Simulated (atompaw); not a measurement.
Scattering properties, PAW (atompaw) potential for lead (Pb)

- Element: lead
- Generator: atompaw 4.2.0.5
- Type: PAW
- Functional: PBE
- Relativity: scalar-relativistic
- Frozen core: [Xe] 4f14
- Valence charge: 14
- Reference configuration: 5d10 6s2 6p0.5 (charge +1.5)
- Partial waves: 6s (bound): rc 1.75 bohr; 6s channel at 1.05 Ry: rc 1.75 bohr; 6p (bound): rc 2.50 bohr; 6p channel at 0.4 Ry: rc 2.50 bohr; 5d (bound): rc 1.75 bohr; 5d channel at -1.35 Ry: rc 1.75 bohr
- Local potential: troulliermartins scheme with l = 3 at 0 Ry, radius 1.90 bohr
- Core correction: smooth core density matched at 1.40 bohr
- Augmentation charge: sinc compensation charge, radius 1.90 bohr; PAW radius 2.50 bohr; waves and projectors: custom rrkj gramschmidtortho

The phase is arctan(r·u′/u) with u = r·R(r), unwrapped; energies in Ry, scanned from -4 to 5 Ry. A pole is an energy at which the radial function vanishes at the test radius. The pseudo phase is shifted by a multiple of π to meet the all-electron one at the reference energy, and phase errors are pseudo minus all-electron; the curves can meet again beyond the range given. Levels narrower than the energy grid can be missing from the lists of poles.

Problem. For each channel, where are the poles, and over which energies does the pseudopotential scatter like the atom?

Solution.

```tsv
channel	radius (bohr)	reference energy (Ry)	poles, all-electron	poles, pseudo	unbroken range about the reference energy with phases within 0.05 rad	phase error 1 Ry above the reference energy (rad)
s	2.51	-1.71	-0.19	-0.19	below 3.8	-0.000
p	2.51	-0.99	1.68	1.69	the whole range	+0.001
d	2.51	-2.44	-2.26, 4.69	-2.26, 4.64	the whole range	+0.000
```

Note: ghost state, extra bound levels that the all-electron valence spectrum of the same l lacks: s at -128.1 eV. A true bound ghost makes a file unfit for plane-wave use.

Phases in the p channel:

| E (Ry) | all-electron | pseudo |
| --- | --- | --- |
| -4.00 | 1.311 | 1.309 |
| -3.76 | 1.296 | 1.295 |
| -3.52 | 1.280 | 1.278 |
| -3.28 | 1.260 | 1.259 |
| -3.04 | 1.236 | 1.235 |
| -2.80 | 1.207 | 1.206 |
| -2.56 | 1.169 | 1.168 |
| -2.32 | 1.121 | 1.120 |
| -2.08 | 1.054 | 1.054 |
| -1.84 | 0.959 | 0.958 |
| -1.60 | 0.814 | 0.813 |
| -1.36 | 0.577 | 0.577 |
| -1.12 | 0.193 | 0.193 |
| -0.88 | -0.312 | -0.312 |
| -0.64 | -0.745 | -0.745 |
| -0.40 | -1.020 | -1.020 |
| -0.16 | -1.188 | -1.189 |
| 0.08 | -1.297 | -1.296 |
| 0.32 | -1.372 | -1.372 |
| 0.56 | -1.427 | -1.427 |
| 0.80 | -1.469 | -1.469 |
| 1.04 | -1.503 | -1.503 |
| 1.28 | -1.532 | -1.531 |
| 1.52 | -1.556 | -1.556 |
| 1.76 | -1.578 | -1.577 |
| 2.00 | -1.597 | -1.597 |
| 2.24 | -1.616 | -1.615 |
| 2.48 | -1.633 | -1.633 |
| 2.72 | -1.651 | -1.650 |
| 2.96 | -1.668 | -1.667 |
| 3.20 | -1.686 | -1.685 |
| 3.44 | -1.706 | -1.704 |
| 3.68 | -1.726 | -1.724 |
| 3.92 | -1.750 | -1.748 |
| 4.16 | -1.776 | -1.774 |
| 4.40 | -1.808 | -1.806 |
| 4.64 | -1.846 | -1.845 |
| 4.88 | -1.895 | -1.895 |

Timing: the atompaw run behind this needed 15 s on one thread (processor not recorded).
